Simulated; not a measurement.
Gas-phase electronic energies from the program, PBE0-D4/def2-TZVP geometries. CBS: MP2 limit from def2 TZ/QZ plus the TZ coupled-cluster correction, frozen cores. This one scheme is used for every species. Functionals use def2-TZVPP. B3LYP here is the variant with VWN-RPA as its local correlation; programs differ in this. Each species was taken in one conformer, which may not be the lowest.

Consider the substitution at a C–O bond: `CC(O)(F)[SiH2]F` + H–F → `CC(F)(F)[SiH2]F` + H₂O.

```json
{"level": "PBE-D4", "ΔE (kJ/mol)": "3.3", "difference from CCSD(T)/CBS": "-3.0"}
{"level": "r2SCAN-D4", "ΔE (kJ/mol)": "0.1", "difference from CCSD(T)/CBS": "-6.2"}
{"level": "PBE0-D4", "ΔE (kJ/mol)": "4.5", "difference from CCSD(T)/CBS": "-1.8"}
{"level": "B3LYP-D4", "ΔE (kJ/mol)": "1.6", "difference from CCSD(T)/CBS": "-4.7"}
{"level": "ωB97X-V", "ΔE (kJ/mol)": "1.3", "difference from CCSD(T)/CBS": "-5.0"}
{"level": "ωB97M-V", "ΔE (kJ/mol)": "2.0", "difference from CCSD(T)/CBS": "-4.3"}
{"level": "B2PLYP", "ΔE (kJ/mol)": "1.9", "difference from CCSD(T)/CBS": "-4.4"}
{"level": "PBE", "ΔE (kJ/mol)": "0.9", "difference from CCSD(T)/CBS": "-5.4"}
{"level": "r2SCAN", "ΔE (kJ/mol)": "-0.5", "difference from CCSD(T)/CBS": "-6.8"}
{"level": "PBE0", "ΔE (kJ/mol)": "2.5", "difference from CCSD(T)/CBS": "-3.8"}
{"level": "B3LYP", "ΔE (kJ/mol)": "-2.3", "difference from CCSD(T)/CBS": "-8.6"}
{"level": "HF/def2-TZVPP", "ΔE (kJ/mol)": "-5.1", "difference from CCSD(T)/CBS": "-11.4"}
{"level": "MP2/def2-TZVPP", "ΔE (kJ/mol)": "10.6", "difference from CCSD(T)/CBS": "4.3"}
{"level": "SCS-MP2/def2-TZVPP", "ΔE (kJ/mol)": "6.4", "difference from CCSD(T)/CBS": "0.1"}
{"level": "CCSD/def2-TZVPP", "ΔE (kJ/mol)": "5.1", "difference from CCSD(T)/CBS": "-1.2"}
{"level": "CCSD(T)/def2-TZVPP", "ΔE (kJ/mol)": "6.7", "difference from CCSD(T)/CBS": "0.4"}
{"level": "HF/def2-QZVPP", "ΔE (kJ/mol)": "-5.6", "difference from CCSD(T)/CBS": "-11.9"}
{"level": "MP2/def2-QZVPP", "ΔE (kJ/mol)": "10.2", "difference from CCSD(T)/CBS": "3.9"}
{"level": "SCS-MP2/def2-QZVPP", "ΔE (kJ/mol)": "6.2", "difference from CCSD(T)/CBS": "-0.1"}
{"level": "HF/CBS(def2)", "ΔE (kJ/mol)": "-5.7", "difference from CCSD(T)/CBS": "-12.0"}
{"level": "MP2/CBS(def2)", "ΔE (kJ/mol)": "10.3", "difference from CCSD(T)/CBS": "4.0"}
{"level": "CCSD/CBS(def2)", "ΔE (kJ/mol)": "4.8", "difference from CCSD(T)/CBS": "-1.5"}
{"level": "CCSD(T)/CBS", "ΔE (kJ/mol)": "6.3", "difference from CCSD(T)/CBS": "0"}
```

Largest T1 diagnostic among the species: 0.012.

In def2-TZVPP, CCSD(T) changes the Hartree–Fock value by +11.7 kJ/mol (the triples alone add +1.5 kJ/mol) and MP2 changes it by +15.7 kJ/mol. The D4 term adds +3.9 kJ/mol with B3LYP and +2.1 kJ/mol with PBE0; it sums over pairs of atoms, weighted by their polarisabilities, and B3LYP, whose exchange is more repulsive, gets the larger term.

CCSD(T)/CBS has its own doubt, a few kJ/mol and more with outer-core shells, so smaller differences from it don't rank the levels.

Wall-clock times of runs on species here (2 to 12 atoms): B97M-V/def2-TZVPP single point (2 runs), 0.45 to 0.55 s each on 2 threads; CCSD(T)/def2-QZVPP single point (2 runs), 0.75 to 1.4 s each on 2 threads; PBE0-D4/def2-TZVPP single point (4 runs), 0.15 to 3.5 s each on 2 to 4 threads; wB97X-V/def2-TZVPP single point (4 runs), 0.4 to 9.5 s each on 2 to 4 threads; PBE0-D4/def2-TZVP relaxation (4 runs), 0.76 to 33 s each on 2 to 4 threads; CCSD(T)/def2-TZVPP single point (4 runs), 0.25 s to 6.9 min each on 2 to 4 threads. They ran on Arm Neoverse V1 or Arm Neoverse V2 (where recorded). Some hosts were shared, so the times are rough. The program was a development build.
